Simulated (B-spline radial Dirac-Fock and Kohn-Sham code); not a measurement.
## Photoelectron lines of Hs⁴⁺ at 395 eV

System: hassium as Hs⁴⁺, 1s2 2s2 2p6 3s2 3p6 3d10 4s2 4p6 4d10 4f14 5s2 5p6 5d10 5f14 6s2 6p6 6d4 (predicted ground configuration).

Level of theory: the independent-particle Dirac-Slater model, thresholds from Dirac-Fock; an atomic code on a B-spline grid. The asymmetry parameter β is from the dipole term alone. Kinetic energies are from the vacuum level. Open shells are spread statistically over j, without multiplet splitting.

```tsv
subshell	electrons	binding (eV)	kinetic (eV)	σ (kb)	β
5d3/2	4	297.7	97.26	107	0.07
5d5/2	6	273.9	121.1	173	-0.71
5f5/2	6	96.46	298.5	142	-0.67
5f7/2	8	92.07	302.9	220	-0.52
6s	2	160.4	234.6	22.9	-0.38
6p1/2	2	123.5	271.5	28.5	0.73
6p3/2	4	90.98	304.0	56.6	-0.22
6d3/2	1.6	50.24	344.8	6.92	-0.80
6d5/2	2.4	47.97	347.0	13.2	-0.27
```

Branching ratios of the spin-orbit partners (statistical value in brackets): 5d 1.62 (1.50), 5f 1.56 (1.33), 6p 1.99 (2.00), 6d 1.90 (1.50).

Run: 5.4 s of CPU time on 1 thread of Intel(R) Xeon(R) 6975P-C (shared host), peak memory 0.48 GiB.

Values without a named source are computed, but for edge energies of neutral atoms, which are taken from tables.
